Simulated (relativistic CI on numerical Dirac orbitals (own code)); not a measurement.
## Radial parameters of Lv⁹³⁺

Computed by Dirac-Coulomb-Breit CI, KLI orbitals optimised for each configuration, QED by a radiative potential, unscaled Slater integrals (own radial code, finite nucleus).

Slater integrals F^k, G^k are unscaled and averaged over j, outside the closed core [Ne]; ζ comes from projecting the Hamiltonian with its Breit term on Σ l·s of the shell.

- 3s2.3p6.3d5: F^2(3d,3d) = 1.0418e+06, F^4(3d,3d) = 672320, ζ(3d) = 1.8912e+06 cm⁻¹; <r>(3d) = 0.09767, <r^2>(3d) = 0.01106 (bohr units).
- 3s2.3p5.3d6: ζ(3p) = 1.8747e+07, F^2(3d,3d) = 1.0413e+06, F^4(3d,3d) = 671990, F^2(3p,3d) = 919330, G^1(3p,3d) = 987580, G^3(3p,3d) = 651080, ζ(3d) = 1.8844e+06 cm⁻¹; <r>(3p) = 0.1039, <r^2>(3p) = 0.01276, <r>(3d) = 0.0977, <r^2>(3d) = 0.01107 (bohr units).
- 3s2.3p4.3d7: F^2(3p,3p) = 890260, ζ(3p) = 1.8752e+07, F^2(3d,3d) = 1.0408e+06, F^4(3d,3d) = 671620, F^2(3p,3d) = 919140, G^1(3p,3d) = 987690, G^3(3p,3d) = 651050, ζ(3d) = 1.8776e+06 cm⁻¹; <r>(3p) = 0.1039, <r^2>(3p) = 0.01277, <r>(3d) = 0.09774, <r^2>(3d) = 0.01108 (bohr units).

Problem. Give the Racah parameters of the d shell in 3s2.3p6.3d5.

Solution. B = F²/49 − 5F⁴/441 = 13638 cm⁻¹ and C = 35F⁴/441 = 53359 cm⁻¹.

Averages of the first 10 configurations, taken without configuration mixing, which lowers the lowest level and can move excited configurations by several eV; other configurations of the list can lie among them:

```tsv
Configuration	Parity	States	Average energy above the lowest level (eV)
3s2.3p6.3d5	even	252	1181.1
3s2.3p5.3d6	odd	1260	3298.6
3s2.3p4.3d7	even	1800	5431.3
3s.3p6.3d6	even	420	6080.5
3p6.3d7	even	120	11001.8
3s2.3p6.3d4.4s	even	420	5975.1
3s.3p5.3d7	odd	1440	8195.2
3s2.3p6.3d4.4p	odd	1260	7043.2
3s2.3p6.3d4.4d	even	2100	7875.0
3s2.3p5.3d5.4s	odd	3024	8078.7
```

The calculation behind this took 2.1 s of wall time on one thread (processor not recorded).
